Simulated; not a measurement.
Species: Fr4+. Configuration: [Hg] 6p3.

All-electron calculation, scalar-relativistic Kohn-Sham, r2SCAN, spin-polarised, spherical densities, finite nucleus; open shells are filled with parallel spins first (spin-orbit coupling, left out, can overturn this in heavy ions); meta-GGA in the generalised Kohn-Sham scheme; Fermi nuclear charge, rms radius 5.6951 fm. Program: a radial shooting solver on a logarithmic mesh with Libxc functionals.

Energy parts (hartree):
part                       energy
total                 -24247.7259
kinetic                27894.6817
electron-nucleus      -60764.1184
Hartree                 9048.8753
exchange-correlation    -427.1645

Orbitals (lengths in bohr, moments of r in powers of bohr; <r^-3> diverges for s and p1/2; r(max) is where P^2 peaks):
1s up: occ. 1; eigenvalue (hartree) -3728.934; r(max) 0.008953; <r^4> 2.627e-07
1s down: occ. 1; eigenvalue (hartree) -3728.928; r(max) 0.008953; <r^4> 2.627e-07
2s up: occ. 1; eigenvalue (hartree) -684.6511; r(max) 0.05251; <r^4> 0.00003692
2s down: occ. 1; eigenvalue (hartree) -684.6503; r(max) 0.05251; <r^4> 0.00003692
2p up: occ. 3; eigenvalue (hartree) -579.0906; r(max) 0.04426; <r^-3> 37610; <r^4> 0.00003198
2p down: occ. 3; eigenvalue (hartree) -579.0874; r(max) 0.04426; <r^-3> 37610; <r^4> 0.00003198
3s up: occ. 1; eigenvalue (hartree) -170.5100; r(max) 0.1482; <r^4> 0.001308
3s down: occ. 1; eigenvalue (hartree) -170.5082; r(max) 0.1482; <r^4> 0.001308
3p up: occ. 3; eigenvalue (hartree) -140.6413; r(max) 0.1496; <r^-3> 8946; <r^4> 0.001506
3p down: occ. 3; eigenvalue (hartree) -140.6388; r(max) 0.1496; <r^-3> 8946; <r^4> 0.001506
3d up: occ. 5; eigenvalue (hartree) -112.3701; r(max) 0.1222; <r^-3> 1038; <r^4> 0.001161
3d down: occ. 5; eigenvalue (hartree) -112.3674; r(max) 0.1222; <r^-3> 1038; <r^4> 0.001161
4s up: occ. 1; eigenvalue (hartree) -42.68233; r(max) 0.3316; <r^4> 0.02738
4s down: occ. 1; eigenvalue (hartree) -42.67722; r(max) 0.3316; <r^4> 0.02738
4p up: occ. 3; eigenvalue (hartree) -32.86676; r(max) 0.3516; <r^-3> 2274; <r^4> 0.03722
4p down: occ. 3; eigenvalue (hartree) -32.86165; r(max) 0.3516; <r^-3> 2274; <r^4> 0.03720
4d up: occ. 5; eigenvalue (hartree) -22.16261; r(max) 0.3560; <r^-3> 237.7; <r^4> 0.04830
4d down: occ. 5; eigenvalue (hartree) -22.15676; r(max) 0.3560; <r^-3> 237.8; <r^4> 0.04826
4f up: occ. 7; eigenvalue (hartree) -10.56410; r(max) 0.3150; <r^-3> 51.01; <r^4> 0.06432
4f down: occ. 7; eigenvalue (hartree) -10.55756; r(max) 0.3150; <r^-3> 51.03; <r^4> 0.06424
5s up: occ. 1; eigenvalue (hartree) -9.77448; r(max) 0.7047; <r^4> 0.5636
5s down: occ. 1; eigenvalue (hartree) -9.75958; r(max) 0.7051; <r^4> 0.5651
5p up: occ. 3; eigenvalue (hartree) -6.87521; r(max) 0.7819; <r^-3> 482.2; <r^4> 0.9435
5p down: occ. 3; eigenvalue (hartree) -6.86511; r(max) 0.7827; <r^-3> 480.8; <r^4> 0.9375
5d up: occ. 5; eigenvalue (hartree) -3.64116; r(max) 0.9046; <r^-3> 38.56; <r^4> 2.286
5d down: occ. 5; eigenvalue (hartree) -3.62275; r(max) 0.9044; <r^-3> 38.97; <r^4> 2.164
6s up: occ. 1; eigenvalue (hartree) -2.49689; r(max) 1.563; <r^4> 14.49
6s down: occ. 1; eigenvalue (hartree) -2.36512; r(max) 1.538; <r^4> 13.56
6p up: occ. 3; eigenvalue (hartree) -1.80342; r(max) 1.839; <r^-3> 81.02; <r^4> 27.96
6p down: occ. 0; eigenvalue (hartree) -1.64433; r(max) 1.822; <r^-3> 84.95; <r^4> 27.52

The highest occupied level is 6p up at -49.073 eV. Summed over all electrons, <r^2> = 43.88 bohr^2, which gives a Langevin (diamagnetic) susceptibility term of -34.8 x 10^-6 cm^3/mol. The density falls to 0.001 e/bohr^3 at r = 3.55 bohr.

The run behind this took 0.35 s (wall time) on one thread (processor not recorded).
